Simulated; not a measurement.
Question: Name a neutral molecule of B, C, Cl and H with HOMO energy (B3LYP/def2-TZVPP) between -7.90 and -7.60 eV and size of the dipole moment (B3LYP/def2-TZVPP) between 1.15 and 1.45 D (PBE0-D4/def2-TZVP geometry).

Answer: `BB(C)Cl` (-7.75 eV, 1.41 D). Other molecules can fit too; these were computed, each in one conformer that needn't be the lowest.

B3LYP here is the variant with VWN-RPA as its local correlation; programs differ in this.

Wall times of runs on this molecule (9 atoms): PBE0-D4/def2-TZVPP single point, 3.3 s; PBE0-D4/def2-TZVP vibrational analysis, 2.2 min. They ran on 2 threads of Arm Neoverse V1. The hosts were shared, and the program was a development build.
